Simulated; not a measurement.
Consider the hydrogenolysis of the Si–F bond: `C[Si]1(F)CCO1` + H₂ → `C[SiH]1CCO1` + H–F.

Program: an electronic-structure code. Geometries: PBE0-D4/def2-TZVP. ΔE: electronic, gas phase. CCSD(T)/CBS adds triple-zeta CCSD(T) − MP2 to the extrapolated MP2 energy (def2 sets, frozen cores). This one scheme is used for every species. Functionals use def2-TZVPP. B3LYP here is the variant with VWN-RPA as its local correlation; programs differ in this.

`C[Si]1(F)CCO1`:

```xyz
13

C    -1.690   -0.854   -0.833
Si   -0.614    0.100    0.321
F    -1.488    0.387    1.628
C     1.168   -0.323    0.668
C     1.407    1.070    0.045
O     0.056    1.480   -0.300
H    -2.061   -1.766   -0.360
H    -1.144   -1.127   -1.739
H    -2.554   -0.250   -1.124
H     1.464   -0.406    1.712
H     1.603   -1.144    0.100
H     2.016    1.043   -0.861
H     1.837    1.791    0.744
```

H₂:

Cartesian coordinates in Å:
```
H -0.365 0.059 -0.048
H 0.365 -0.059 0.048
```

`C[SiH]1CCO1`:

Cartesian coordinates in Å:
```
C -0.785 1.508 -1.146
Si -0.724 -0.093 -0.208
C 0.892 -1.034 -0.059
C 0.713 -0.705 1.441
O -0.507 0.073 1.440
H -1.671 2.082 -0.861
H -0.844 1.320 -2.222
H 0.097 2.120 -0.947
H -1.931 -0.897 -0.560
H 1.771 -0.574 -0.510
H 0.883 -2.098 -0.290
H 0.579 -1.595 2.062
H 1.527 -0.106 1.858
```

H–F:

```xyz
2

F     0.288    0.139    0.330
H    -0.288   -0.139   -0.330
```

```json
{"level": "PBE-D4", "ΔE (kcal/mol)": "33.6", "difference from CCSD(T)/CBS": "-0.8"}
{"level": "r2SCAN-D4", "ΔE (kcal/mol)": "36.9", "difference from CCSD(T)/CBS": "2.5"}
{"level": "PBE0-D4", "ΔE (kcal/mol)": "33.2", "difference from CCSD(T)/CBS": "-1.2"}
{"level": "B3LYP-D4", "ΔE (kcal/mol)": "35.3", "difference from CCSD(T)/CBS": "0.9"}
{"level": "ωB97X-V", "ΔE (kcal/mol)": "35.2", "difference from CCSD(T)/CBS": "0.8"}
{"level": "ωB97M-V", "ΔE (kcal/mol)": "35.7", "difference from CCSD(T)/CBS": "1.3"}
{"level": "B2PLYP", "ΔE (kcal/mol)": "35.3", "difference from CCSD(T)/CBS": "0.9"}
{"level": "PBE", "ΔE (kcal/mol)": "33.3", "difference from CCSD(T)/CBS": "-1.1"}
{"level": "r2SCAN", "ΔE (kcal/mol)": "36.8", "difference from CCSD(T)/CBS": "2.4"}
{"level": "PBE0", "ΔE (kcal/mol)": "32.9", "difference from CCSD(T)/CBS": "-1.5"}
{"level": "B3LYP", "ΔE (kcal/mol)": "34.8", "difference from CCSD(T)/CBS": "0.4"}
{"level": "HF/def2-TZVPP", "ΔE (kcal/mol)": "34.4", "difference from CCSD(T)/CBS": "0.0"}
{"level": "MP2/def2-TZVPP", "ΔE (kcal/mol)": "35.1", "difference from CCSD(T)/CBS": "0.7"}
{"level": "SCS-MP2/def2-TZVPP", "ΔE (kcal/mol)": "34.8", "difference from CCSD(T)/CBS": "0.4"}
{"level": "CCSD/def2-TZVPP", "ΔE (kcal/mol)": "34.0", "difference from CCSD(T)/CBS": "-0.4"}
{"level": "CCSD(T)/def2-TZVPP", "ΔE (kcal/mol)": "34.3", "difference from CCSD(T)/CBS": "-0.1"}
{"level": "HF/def2-QZVPP", "ΔE (kcal/mol)": "34.7", "difference from CCSD(T)/CBS": "0.3"}
{"level": "MP2/def2-QZVPP", "ΔE (kcal/mol)": "35.3", "difference from CCSD(T)/CBS": "0.9"}
{"level": "SCS-MP2/def2-QZVPP", "ΔE (kcal/mol)": "35.0", "difference from CCSD(T)/CBS": "0.6"}
{"level": "HF/CBS(def2)", "ΔE (kcal/mol)": "34.8", "difference from CCSD(T)/CBS": "0.4"}
{"level": "MP2/CBS(def2)", "ΔE (kcal/mol)": "35.2", "difference from CCSD(T)/CBS": "0.8"}
{"level": "CCSD/CBS(def2)", "ΔE (kcal/mol)": "34.1", "difference from CCSD(T)/CBS": "-0.3"}
{"level": "CCSD(T)/CBS", "ΔE (kcal/mol)": "34.4", "difference from CCSD(T)/CBS": "0"}
```

Largest T1 diagnostic among the species: 0.011.

CCSD(T)/CBS has its own doubt, a few kJ/mol and more with outer-core shells, so smaller differences from it don't rank the levels.

Wall-clock times of runs on species here (2 to 13 atoms): B97M-V/def2-TZVPP single point (2 runs), 0.15 to 0.45 s each on 2 threads; PBE0-D4/def2-TZVP vibrational analysis (2 runs), 0.15 to 1.2 s each on 2 threads; B3LYP-D4/def2-TZVPP single point (4 runs), 0.1 to 5.5 s each on 2 to 4 threads, plus one NVIDIA H100 GPU for one of the runs; wB97X-V/def2-TZVPP single point (4 runs), 0.15 to 9 s each on 2 to 4 threads, plus one NVIDIA H100 GPU for one of the runs; CCSD(T)/def2-TZVPP single point (4 runs), 0.1 s to 3.7 min each on 2 to 4 threads, plus one NVIDIA H100 GPU for one of the runs; MP2/def2-QZVPP single point (2 runs), 4.4 to 29 s each on 2 to 4 threads, plus one NVIDIA H100 GPU for one of the runs. They ran on AMD EPYC 7R13 or Arm Neoverse V1 (where recorded). Some hosts and some GPUs were shared, so the times are rough. The program was a development build.
